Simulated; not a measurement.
Ag4+, 43 electrons, occupied as [Kr] 4d7. Calculated with a radial shooting solver on a logarithmic mesh with Libxc functionals: scalar-relativistic Kohn-Sham, PBE, spin-polarised, spherical densities, finite nucleus; open shells are filled with parallel spins first (spin-orbit coupling, left out, can overturn this in heavy ions); Fermi nuclear charge, rms radius 4.5454 fm.

Normalised radial functions P(r) = r R(r), r in bohr:

r         3d down
0.001624   0.0000
0.001875   0.0000
0.002148   0.0000
0.002461   0.0001
0.002842   0.0001
0.003256   0.0001
0.003761   0.0002
0.004309   0.0003
0.004976   0.0004
0.005701   0.0006
0.006531   0.0008
0.007543   0.0012
0.008642   0.0018
0.009981   0.0026
0.01143    0.0039
0.0131     0.0056
0.01513    0.0083
0.01733    0.0120
0.02002    0.0176
0.02293    0.0251
0.02628    0.0357
0.03035    0.0515
0.03477    0.0723
0.04015    0.1024
0.046      0.1410
0.05312    0.1955
0.06086    0.2628
0.06973    0.3483
0.08053    0.4615
0.09226    0.5912
0.1066     0.7523
0.1221     0.9235
0.1399     1.1064
0.1615     1.3012
0.1851     1.4712
0.2137     1.6174
0.2448     1.7048
0.2828     1.7268
0.324      1.6717
0.3712     1.5435
0.4286     1.3401
0.4911     1.1053
0.5672     0.8410
0.6498     0.6046
0.7444     0.4024
0.8597     0.2378
0.985      0.1309
1.138      0.0618
1.303      0.0268
1.493      0.0101
1.724      0.0031
1.976      0.0008
2.282      0.0002
2.614      0.0000
3.019      0.0000
3.459      0.0000
3.963      0.0000
4.576      0.0000
5.243      0.0000
6.055      0.0000
6.937      0.0000

3d down: eigenvalue -416.19 eV, 0 radial nodes, <r> = 0.346 bohr, 90 % of the charge inside 0.547 bohr.

The calculation behind this needed 0.26 s of wall time on one thread (processor not recorded).
